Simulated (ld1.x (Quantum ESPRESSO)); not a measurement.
**How hard is this Br (Z = 35) RRKJ potential?**

bromine, norm-conserving RRKJ (Kleinman–Bylander form), made with ld1.x (Quantum ESPRESSO) 7.5 (LDA (PZ), scalar-relativistic). Core [Ne], reference 3s2 3p6 3d10 4s2 4p5. Waves: 3p (bound): rc 0.75 bohr; 3d (bound): rc 0.75 bohr; 3s (bound): rc 0.90 bohr. Local part: the s channel. Core correction: none. rho0 = 0.01.

Occupied shells without a wave of their own: 4p, 4s. They enter only through the test configuration that unscreens the potential.

The pseudo-atom Hamiltonian at the reference potential is diagonalised in spherical Bessel functions j_l(qr) that vanish at 20 bohr, with q² up to the cutoff. All-electron valence levels (Ry): 3p -12.7307, 4p -0.5885, 3d -4.9245, 3s -17.4337, 4s -1.4936.

How do the lowest levels (Ry) of each channel move with the cutoff, and are there ghosts?

| cutoff (Ry) | p #1 | p #2 | d #1 | s #1 | s #2 | s #3 | f #1 | f #2 | Σ f·Δε (mRy) |
| --- | --- | --- | --- | --- | --- | --- | --- | --- | --- |
| 8 | -2.4792 | 0.0003 | 0.0708 | -11.6885 | -0.5625 | 0.0138 | 0.1183 | 0.2526 | 128697.2 |
| 15 | -5.0725 | -0.0729 | 0.0663 | -15.0656 | -0.9875 | -0.0059 | 0.1183 | 0.2526 | 105121.8 |
| 25 | -7.7722 | -0.1889 | -0.0381 | -16.8704 | -1.4172 | -0.0279 | 0.1183 | 0.2526 | 82830.9 |
| 35 | -9.6992 | -0.3030 | -0.2998 | -17.2724 | -1.6507 | -0.0417 | 0.1183 | 0.2526 | 66810.9 |
| 50 | -11.2647 | -0.4316 | -0.7943 | -17.3141 | -1.7743 | -0.0503 | 0.1183 | 0.2526 | 51498.1 |
| 70 | -12.2391 | -0.5521 | -1.3627 | -17.3523 | -1.7913 | -0.0517 | 0.1183 | 0.2526 | 39255.7 |
| 100 | -12.6783 | -0.6382 | -2.1712 | -17.4158 | -1.7930 | -0.0518 | 0.1183 | 0.2526 | 27974.5 |
| 140 | -12.7257 | -0.6524 | -3.4061 | -17.4293 | -1.7986 | -0.0522 | 0.1183 | 0.2526 | 15231.6 |
| 180 | -12.7267 | -0.6527 | -4.3574 | -17.4306 | -1.7997 | -0.0522 | 0.1183 | 0.2526 | 5706.8 |
| 260 | -12.7305 | -0.6542 | -4.9029 | -17.4335 | -1.7999 | -0.0523 | 0.1183 | 0.2526 | 214.7 |
| 400 | -12.7307 | -0.6544 | -4.9241 | -17.4336 | -1.8001 | -0.0523 | 0.1183 | 0.2526 | 0.0 |

Result: no extra level below or beside the all-electron valence levels (p, d, s, f tested); 10 mRy is reached at over 300 Ry and 1 mRy at over 300 Ry.

The potential misses its own reference levels by up to 4.2 eV, so it is not fit for use. Its largest configuration-test error is -7767 meV.

Run time: the run behind this took 2 s on one thread (processor not recorded).
